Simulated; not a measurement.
Polarisabilities and homonuclear dispersion coefficients (atomic units). Level of theory: scalar-relativistic Kohn-Sham, LB94 model potential, spin-polarised, spherical densities, finite nucleus; open shells are filled with parallel spins first (spin-orbit coupling, left out, can overturn this in heavy ions); Fermi nuclear charge, rms radius of each element as measured or else 0.836 A^(1/3) + 0.57 fm (a radial shooting solver on a logarithmic mesh with Libxc functionals). Response by self-consistent Sternheimer equations with the Hartree and adiabatic LDA kernel, the relativistic mass of each level held fixed and spin-orbit coupling left out. For heavy and open-shell atoms this level of theory can miss by tens of per cent. "Uncoupled" leaves out the induced potential. Quadrupole and octupole values are given only where no p, d or f shell is open.

species      configuration  alpha1 (bohr^3)  alpha1, uncoupled  alpha2 (bohr^5)  alpha3 (bohr^7)     C6     C8  recommended alpha1
Ar2+          [Ne] 3s2 3p4            4.876              7.868                -                -  17.20      -                   -
Tm3+             [Xe] 4f12            4.640              9.003                -                -  23.74      -                   -
At2+              [Hg] 6p3            15.69              25.19                -                -  128.6      -                   -
Sn       [Kr] 4d10 5s2 5p2            49.97              74.12                -                -  508.9      -            53 +/- 6
Lu       [Xe] 4f14 5d1 6s2            87.91              165.3                -                -   1050      -           137 +/- 7
Ga3+             [Ar] 3d10            1.375              1.701            2.735            6.966  3.082  25.01                   -
Ge       [Ar] 3d10 4s2 4p2            38.02              53.15                -                -  308.5      -            40 +/- 1
Kr2+     [Ar] 3d10 4s2 4p4            7.340              11.50                -                -  36.07      -                   -
Ag           [Kr] 4d10 5s1            33.34              54.87            243.1             3499  244.7   9457            55 +/- 8

Recommended values: Schwerdtfeger and Nagle, table of static dipole polarisabilities (2023 update), measured or computed.

Timing: 9 timed runs behind this took 0.61 to 2.2 s of wall time each (median 1.4 s), on one thread (processor not recorded).
